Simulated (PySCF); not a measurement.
Isomers of C3H11GeN, mass 135.010 u with the commonest isotopes. Method used: PySCF, PBE0-D3(BJ)/def2-SVP geometry optimisation, gas phase. One conformer each, none proved a minimum here; rigid rotors.

Question: Order these by rotational constant C, smallest first.
A. `[H][Ge]([H])([CH3])[NH]CC` (GeH2Me(NHEt))
B. GeHMe2(NHMe) (`[H][Ge]([CH3])([CH3])[NH]C`)
C. GeH2Me(NMe2), `[CH3][GeH2][N](C)C`

Answer: A (1416 MHz), B (1807 MHz), C (1950 MHz).

Question: Order these by rotational constant B, largest first.
A. `[H][Ge]([H])([CH3])[NH]CC` (GeH2Me(NHEt))
B. GeH2Me(NMe2) (`[H][Ge]([H])([CH3])[N](C)C`)
C. GeHMe2(NHMe), `[H][Ge]([CH3])([CH3])[NH]C`

Answer: C (2386 MHz), B (2002 MHz), A (1502 MHz).

Question: Order these by rotational constant A, largest first.
A. GeHMe2(NHMe), `[H][Ge]([CH3])([CH3])[NH]C`
B. GeH2Me(NHEt) (`CC[NH][GeH2][CH3]`)
C. `[CH3][GeH2][N](C)C` (GeH2Me(NMe2))

Answer: B (8422 MHz), C (4869 MHz), A (4639 MHz).

```tsv
SMILES	point group	Ia (u·Å²)	Ib (u·Å²)	Ic (u·Å²)	κ	μa (D)	μb (D)	μc (D)
[H][Ge]([H])([CH3])[NH]CC	C1	60.01	336.40	356.83	-0.98	0.00	0.44	0.73
[H][Ge]([H])([CH3])[N](C)C	Cs	103.80	252.48	259.22	-0.96	0.17	0.07	0.87
[H][Ge]([CH3])([CH3])[NH]C	C1	108.94	211.82	279.63	-0.59	0.24	0.39	1.02
```

Cost: 3 timed runs behind this (PBE0-D3(BJ)/def2-SVP geometry optimisation; inputs of 16 atoms) needed 96 s to 3 min of wall time each, on one thread of AMD EPYC or Intel Xeon at 2.5 GHz. The hosts were shared, so the times are rough.
